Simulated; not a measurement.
Consider the formal exchange of groups at the Si–O bond: `C#CO[SiH3]` + `C[S][GaH2]` → `[SiH3]C[S][GaH2]` + `C#CO`.

Calculated with an electronic-structure code (gas phase, PBE0-D4/def2-TZVP geometries, no zero-point term in ΔE). CBS: MP2 limit from def2 TZ/QZ plus the TZ coupled-cluster correction, frozen cores. This one scheme is used for every species. Functionals use def2-TZVPP. For Ga outer-core shells are correlated without core-valence functions, which leaves a few kJ/mol of doubt a bond. Scalar relativity is left out up to krypton. Each species was taken in one conformer, which may not be the lowest.

**Question.** Is it downhill or uphill in electronic energy at CCSD(T)/CBS, and by how much? (Best estimate.)

**Answer.** Computed: Uphill: ΔE = +22.0 kcal/mol.

**Question.** What do these levels give: PBE-D4, PBE0-D4, BHLYP-D4, ωB97M-V, BLYP, r2SCAN0, HF/def2-SVP, CCSD/def2-SVP, MP2/def2-TZVPP, SCS-MP2/def2-TZVPP, CCSD/def2-TZVPP, CCSD(T)/def2-TZVPP? (Estimate.)

**Answer.** The calculation gave: PBE-D4 19.0, PBE0-D4 19.9, BHLYP-D4 23.6, ωB97M-V 21.6, BLYP 24.2, r2SCAN0 22.4, HF/def2-SVP 24.3, CCSD/def2-SVP 20.7, MP2/def2-TZVPP 22.6, SCS-MP2/def2-TZVPP 23.7, CCSD/def2-TZVPP 22.8, CCSD(T)/def2-TZVPP 22.1 kcal/mol.

Largest T1 diagnostic among the species: 0.013.

Leaving LDA and LC-ωPBE aside and taking each functional with its dispersion term where it has one, the values, not all of them listed here, spread over 5.3 kcal/mol, from revPBE-D4 to B2PLYP. LDA lies −1.5 kcal/mol from PBE without D4. The D4 term adds −1.9 kcal/mol with B3LYP and −1.0 kcal/mol with PBE0; it sums over pairs of atoms, weighted by their polarisabilities, and B3LYP, whose exchange is more repulsive, gets the larger term. From BLYP to BHLYP (50 % exact exchange), in def2-TZVPP and without D4, ΔE moves by +1.4 kcal/mol.

B3LYP here is the variant with VWN-RPA as its local correlation; programs differ in this.

Wall times of runs on species here (5 to 11 atoms): revPBE-D4/def2-TZVPP single point (4 runs), 0.4 to 4.1 s each; PBE0-D4/def2-TZVPP single point (4 runs), 0.45 to 6 s each; wB97M-V/def2-TZVPP single point (4 runs), 1.7 to 19 s each; PBE0-D4/def2-TZVP vibrational analysis (2 runs), 10 to 81 s each. They ran on 2 to 4 threads of AMD EPYC 7R13 or Arm Neoverse V2 (where recorded). Some hosts were shared, and the program was a development build.
